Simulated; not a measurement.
Family: sandwiches with metal-metal bonds or inorganic rings. Isolated molecules, 0 K electronic values unless said otherwise. Each species was relaxed from one start; no search for lower structures was made at this level. Multiplicities of some members were assumed. In the def2 sets, heavy atoms carry core potentials.

The vertical ionisation energy (Delta-SCF) from two functionals at the same geometries (PBE-D3(BJ)/def2-SVP), both: PBE-D3(BJ)/def2-SVPD and B3LYP-D3(BJ)/def2-SVPD. B3LYP has the VWN-RPA correlation part, as in Gaussian.

| species | PBE-D3(BJ)/def2-SVPD (eV) | B3LYP-D3(BJ)/def2-SVPD (eV) |
|---|---|---|
| diberyllocene Be2Cp2 | 7.12 | 7.21 |
| Mg2Cp2 | 7.48 | 7.64 |
| dilithium stannole Li2[C4H4Sn] | 6.58 | 6.56 |
| dilithium silole Li2[C4H4Si] | 7.07 | 7.13 |

Over these rows, drawn at random from the members with no instability flagged (it was tested for open shells, ions and some series alone), PBE minus B3LYP-D3(BJ): mean -0.07 eV, from -0.15 eV to +0.02 eV.
